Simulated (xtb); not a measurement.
The aim was a calculation of MnO (SMILES [O]=[Mn]), sextet, at a GFN2-xTB geometry (such geometries of metal compounds can be far from the true shape) with GFN2-xTB with ALPB(water) in xtb.

Input for xtb:
```
$ xtb mol.xyz --gfn 2 --chrg 0 --uhf 5 --alpb methaol --json

# file mol.xyz
2

Mn    -0.00000000    -0.00000000    -0.38939822
O      0.00000000     0.00000000     1.21686944
```

What the program printed (banner, timings and long lists left out):

```
   ID    Z sym.   atoms
    1   25 Mn     1
    2    8 O      2

           -------------------------------------------------
          |                Calculation Setup                |
           -------------------------------------------------

########################################################################
[ERROR] Program stopped due to fatal error
-2- Could not setup defaults
-1- solv_model_loadInternalParam: solvent: 'methaol' is not parametrized
########################################################################
```

Why isn't this the intended calculation, and what should change?

The solvent name is a misspelling of methanol, and the intended solvent was water. The program stops before any SCF cycle: `-1- solv_model_loadInternalParam: solvent: 'methaol' is not parametrized`. Mend: a solvent from the ALPB list, here water, as in the mended run.
```diff
-$ xtb mol.xyz --gfn 2 --chrg 0 --uhf 5 --alpb methaol --json
+$ xtb mol.xyz --gfn 2 --chrg 0 --uhf 5 --alpb water --json
```
The mended run converges to -6.68898 Eh.
